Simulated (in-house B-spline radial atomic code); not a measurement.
Radial electron density of the actinium ion Ac³⁺, [Xe] 4f14 (5d3/2)4 (5d5/2)5 6s2 6p6 7s1. Computed with an all-electron radial atomic-structure program (B-spline basis): Dirac-Kohn-Sham B3LYP, spherical fractional occupations, Fermi nucleus of rms radius 5.66974 fm.

Caution: exact exchange at fractional occupations of open shells leaves self-interaction of up to several eV.

Columns: r (bohr), 4πr²n(r) (electrons per bohr), bar.

```
0.000357    4.373 #
 0.00045    6.182 ##
0.000567     8.67 ##
0.000714    12.06 ###
  0.0009    16.65 ####
 0.00113    22.65 ######
 0.00143    30.78 ########
  0.0018    40.94 ###########
 0.00227    53.61 ##############
 0.00286    68.62 ##################
 0.00361    85.59 ######################
 0.00455      103 ###########################
 0.00573    118.9 ###############################
 0.00722    130.7 ##################################
  0.0091    135.6 ###################################
  0.0115    132.9 ##################################
  0.0145    125.2 ################################
  0.0182    119.5 ###############################
   0.023      124 ################################
  0.0289    141.4 ####################################
  0.0365    163.1 ##########################################
   0.046    170.5 ############################################
  0.0579      156 ########################################
   0.073    138.2 ####################################
   0.092    144.3 #####################################
   0.116    163.2 ##########################################
   0.146      152 #######################################
   0.184    112.5 #############################
   0.232    99.79 ##########################
   0.293    115.3 ##############################
   0.369    102.3 ##########################
   0.465    62.71 ################
   0.586    39.83 ##########
   0.738    32.91 ########
    0.93    23.11 ######
    1.17    13.73 ####
    1.48    9.223 ##
    1.86    6.107 ##
    2.35    2.961 #
    2.96    1.181 
    3.73   0.4783 
     4.7   0.1555 
    5.92  0.02706 
    7.46 0.001921 
     9.4 4.617e-05 
    11.8 3.184e-07
```

On this grid the curve has 4 maxima, near 0.0091, 0.046, 0.116, 0.293 bohr.

The 5d5/2 radial function P(r) = rR(r), positive near the nucleus, with its small component Q(r) (sign convention: Q ≈ (P' + κP/r)/2c):

```
r (bohr)         P           Q
 0.00573  0.001709  -0.0001852
  0.0091  0.006007  -0.0006476
  0.0145   0.02012   -0.002155
   0.023   0.06085   -0.006482
  0.0365    0.1597    -0.01701
  0.0579    0.3315    -0.03601
   0.092    0.4511    -0.05414
   0.146    0.1721    -0.04309
   0.232   -0.4976    0.004611
   0.369   -0.4628     0.02941
   0.586    0.6638    0.003031
    0.93      1.17    -0.01573
    1.48    0.5477   -0.007852
    2.35    0.0817   -0.001083
    3.73  0.002779   -3.35e-05
```

Time and hardware: the calculation behind this needed 2.6 s of wall time on one thread (processor not recorded).
